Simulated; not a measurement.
A set of 12 reactions (hydrolysis), with CCSD(T)/CBS values in kJ/mol:

```tsv
reaction	ΔE
`C#CB(C)F` + H₂O → `C#CB(O)F` + CH₄	-132.1
`C=C=CCC` + H₂O → `C=C=CO` + `CC`	53.2
`OB(Cl)CCl` + H₂O → `OB(O)Cl` + `CCl`	-108.3
`C[CH2][Al]([NH2])[NH2]` + H₂O → `[NH2][Al]([NH2])[OH]` + `CC`	-144.1
`[SiH3]C(Cl)Cl` + H₂O → `OC([SiH3])Cl` + HCl	12.8
`C[Si]C` + H₂O → `C[Si]O` + CH₄	-144.1
`C=COBC` + H₂O → `C=COBO` + CH₄	-131.2
`[AlH2][SiH]1C[SiH2]1` + H₂O → `O[SiH]1C[SiH2]1` + `[AlH3]`	1.9
`[NH2][Mg][SH]` + H₂O → `[OH][Mg][SH]` + NH₃	-61.2
`N=[C](O)[GeH2][NH2]` + H₂O → `[NH2][GeH2][OH]` + `N=CO`	-44.3
`[Br][Cd][Br]` + H₂O → `[OH][Cd][Br]` + HBr	143.2
`[F][Ge]([F])([SiH3])[Cl]` + H₂O → `O[SiH3]` + `[F][GeH]([F])[Cl]`	-55.3
```

Gas-phase electronic energies from the program, PBE0-D4/def2-TZVP geometries. CCSD(T)/CBS is the MP2 limit (def2-TZVPP, def2-QZVPP) plus CCSD(T) − MP2 in def2-TZVPP, frozen cores. This one scheme is used for every species. DFT in def2-TZVPP. B3LYP here is the variant with VWN-RPA as its local correlation; programs differ in this. Elements past krypton have def2 core potentials. For Br, Cd, Ge, Mg outer-core shells are correlated without core-valence functions, which leaves a few kJ/mol of doubt a bond. Scalar relativity is left out up to krypton. One conformer a species, not always the lowest. Close contacts that the SMILES don't draw, and that count in the energies: H···Si 1.63 Å in `O[SiH]1C[SiH2]1`.

Question: Give the mean, mean absolute and largest difference (level minus CCSD(T)/CBS, kJ/mol) for: PBE-D4, r2SCAN-D4, B3LYP-D4, ωB97M-V, B2PLYP, PBE, PBE0, B3LYP, HF/def2-TZVPP, SCS-MP2/def2-TZVPP, CCSD/def2-TZVPP, CCSD(T)/def2-TZVPP, SCS-MP2/def2-QZVPP, HF/CBS(def2). (Best estimate.)

Answer: The calculation gave: 
```json
{"level": "PBE-D4", "mean": "1.4", "mean absolute": "8.1", "largest": "20.2"}
{"level": "r2SCAN-D4", "mean": "-5.6", "mean absolute": "7.0", "largest": "-14.9"}
{"level": "B3LYP-D4", "mean": "-6.6", "mean absolute": "7.0", "largest": "-14.2"}
{"level": "ωB97M-V", "mean": "-5.9", "mean absolute": "5.9", "largest": "-20.4"}
{"level": "B2PLYP", "mean": "-9.5", "mean absolute": "9.5", "largest": "-14.8"}
{"level": "PBE", "mean": "-1.5", "mean absolute": "8.0", "largest": "-21.0"}
{"level": "PBE0", "mean": "-1.6", "mean absolute": "5.3", "largest": "-14.8"}
{"level": "B3LYP", "mean": "-11.4", "mean absolute": "11.4", "largest": "-20.5"}
{"level": "HF/def2-TZVPP", "mean": "-18.2", "mean absolute": "22.5", "largest": "-49.2"}
{"level": "SCS-MP2/def2-TZVPP", "mean": "-7.5", "mean absolute": "7.5", "largest": "-15.3"}
{"level": "CCSD/def2-TZVPP", "mean": "-5.9", "mean absolute": "6.0", "largest": "-13.3"}
{"level": "CCSD(T)/def2-TZVPP", "mean": "-3.9", "mean absolute": "4.2", "largest": "-8.1"}
{"level": "SCS-MP2/def2-QZVPP", "mean": "-5.6", "mean absolute": "5.8", "largest": "-13.2"}
{"level": "HF/CBS(def2)", "mean": "-18.8", "mean absolute": "22.6", "largest": "-50.9"}
```

The largest T1 diagnostic in the set is 0.015, for `[AlH2][SiH]1C[SiH2]1` (customary mark 0.02).

CCSD(T)/CBS is a level of theory with its own doubt, and the functionals carry their triple-zeta basis error, so these figures describe this set and don't rank the functionals.

Wall-clock times of runs on species here (2 to 14 atoms): PBE-D4/def2-TZVPP single point (34 runs), 0.25 to 8.5 s each; B3LYP-D4/def2-TZVPP single point (34 runs), 0.25 to 14 s each; B97M-V/def2-TZVPP single point (32 runs), 0.55 to 29 s each; wB97M-V/def2-TZVPP single point (34 runs), 0.55 to 31 s each; PBE0-D4/def2-TZVP relaxation (34 runs), 0.65 to 76 s each; PBE0-D4/def2-TZVP vibrational analysis (32 runs), 0.8 s to 6.6 min each. They ran on 2 to 4 threads of various AMD EPYC, Arm Neoverse and Intel Xeon processors (where recorded). Some hosts were shared with other jobs. The program was a development build.
